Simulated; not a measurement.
Family: colour centres in nanodiamond models. Isolated molecules, 0 K electronic values unless said otherwise. Each species was relaxed from one start; no search for lower structures was made at this level. The triplet states were assumed; in bulk diamond the neutral vacancy has a singlet ground state. In the def2 sets, heavy atoms carry core potentials.

Level of theory: CAM-B3LYP-D3(BJ)/def2-SVP // PBE-D3(BJ)/def2-SVP.

```tsv
species	highest occupied spin orbital (eV)
neutral vacancy in C34H36, multiplicity 3	-5.46
OV0 centre in C33OH36, multiplicity 3	-3.91
neutral split-vacancy SnV centre in a smaller H-ended diamond cluster, C24H30Sn, multiplicity 3	-5.75
```
